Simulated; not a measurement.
Values are calculated unless marked as measured or tabulated.
Neutral chlorine, configuration [Ne] 3s2 3p5 (the NIST ground configuration).

Level of theory: scalar-relativistic Kohn-Sham, r2SCAN, spin-polarised, spherical densities, finite nucleus; open shells are filled with parallel spins first; meta-GGA in the generalised Kohn-Sham scheme; Fermi nuclear charge, rms radius 3.3654 fm (a radial shooting solver on a logarithmic mesh with Libxc functionals).

Energy parts (eV):
total: -12560.657
kinetic: 12617.672
electron-nucleus: -29949.405
Hartree: 5539.729
exchange-correlation: -768.653

Orbitals (lengths in bohr, moments of r in powers of bohr; <r^-3> diverges for s and p1/2; r(max) is where P^2 peaks):
[
 {"orbital": "1s up", "occ.": "1", "eigenvalue (eV)": "-2765.850", "r(max)": "0.05948", "<r^-3>": "-", "<1/r>": "16.67"},
 {"orbital": "1s down", "occ.": "1", "eigenvalue (eV)": "-2765.619", "r(max)": "0.05948", "<r^-3>": "-", "<1/r>": "16.67"},
 {"orbital": "2s up", "occ.": "1", "eigenvalue (eV)": "-257.9557", "r(max)": "0.3611", "<r^-3>": "-", "<1/r>": "3.324"},
 {"orbital": "2s down", "occ.": "1", "eigenvalue (eV)": "-257.8410", "r(max)": "0.3613", "<r^-3>": "-", "<1/r>": "3.322"},
 {"orbital": "2p up", "occ.": "3", "eigenvalue (eV)": "-194.7877", "r(max)": "0.3019", "<r^-3>": "102.6", "<1/r>": "3.209"},
 {"orbital": "2p down", "occ.": "3", "eigenvalue (eV)": "-194.5412", "r(max)": "0.3021", "<r^-3>": "102.5", "<1/r>": "3.207"},
 {"orbital": "3s up", "occ.": "1", "eigenvalue (eV)": "-22.1951", "r(max)": "1.283", "<r^-3>": "-", "<1/r>": "0.8940"},
 {"orbital": "3s down", "occ.": "1", "eigenvalue (eV)": "-20.9018", "r(max)": "1.285", "<r^-3>": "-", "<1/r>": "0.8888"},
 {"orbital": "3p up", "occ.": "3", "eigenvalue (eV)": "-9.4512", "r(max)": "1.428", "<r^-3>": "7.492", "<1/r>": "0.7480"},
 {"orbital": "3p down", "occ.": "2", "eigenvalue (eV)": "-8.2878", "r(max)": "1.438", "<r^-3>": "7.283", "<1/r>": "0.7366"}
]

The highest occupied level is 3p down at -8.288 eV. The spin density at the nucleus is 0.1358 e/bohr^3 (1s -0.1739, 2s 0.1794, 3s 0.1304). Summed over all electrons, <r^2> = 27.49 bohr^2, which gives a Langevin (diamagnetic) susceptibility term of -21.8 x 10^-6 cm^3/mol. The electron density at the nucleus is 3600 e/bohr^3 (large components only). For comparison, the ionisation energy in NIST's Atomic Spectra Database is 12.968 eV (measured). In exact Kohn-Sham theory the highest level is minus the ionisation energy, but local and semilocal functionals leave it too shallow, through self-interaction and a potential that decays too fast; potentials with the right tail come closer.

The calculation behind this took 0.18 s (wall time) on one thread (processor not recorded).
